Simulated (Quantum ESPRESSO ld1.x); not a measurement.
The astatine ion At4+, configuration [Hg] 6p1. Method: Dirac Kohn-Sham, LDA (Slater exchange, VWN5 correlation), spin-unpolarised, spherical densities, point nucleus; open shells fill j = l - 1/2 first; computed with ld1.x of Quantum ESPRESSO 7.5.

Radial electron density D(r) = 4 pi r^2 rho(r):

r (bohr),D(r) (e/bohr)
0.0006929,9.085
0.0008066,11.31
0.0009466,14.19
0.001102,17.54
0.001293,21.81
0.001505,26.70
0.001767,32.81
0.002057,39.62
0.002414,47.91
0.00281,56.83
0.003297,67.21
0.003839,77.79
0.004505,89.29
0.005286,100.6
0.006154,110.4
0.007222,118.8
0.008407,124.3
0.009866,126.8
0.01149,125.8
0.01348,121.9
0.01569,116.9
0.01841,112.6
0.02144,112.2
0.02516,117.5
0.02929,128.3
0.03437,143.1
0.04033,156.1
0.04695,161.2
0.0551,155.9
0.06414,143.5
0.07527,131.2
0.08763,129.0
0.1028,138.7
0.1197,150.6
0.1405,151.2
0.1635,133.9
0.1919,106.8
0.2252,90.26
0.2622,92.80
0.3077,103.4
0.3582,103.1
0.4204,85.09
0.4894,60.81
0.5743,41.38
0.6685,32.78
0.7845,29.12
0.9133,25.28
1.072,19.37
1.248,13.50
1.464,8.601
1.718,5.248
2,3.102
2.347,1.584
2.733,0.7014
3.207,0.2325
3.734,0.06130
4.381,0.01063
5.101,0.001375
5.986,0.0001007

D(r) has 4 maxima, at r = 0.0101, 0.0470, 0.131, 0.331 bohr, and minima at 0.0203, 0.0835, 0.236 bohr, inside which lie 2.05, 10.99, 30.10 electrons.

Cost: the calculation behind this took 0.96 s of wall time on one thread of Intel Xeon at 2.6 GHz. The host was shared with other jobs.
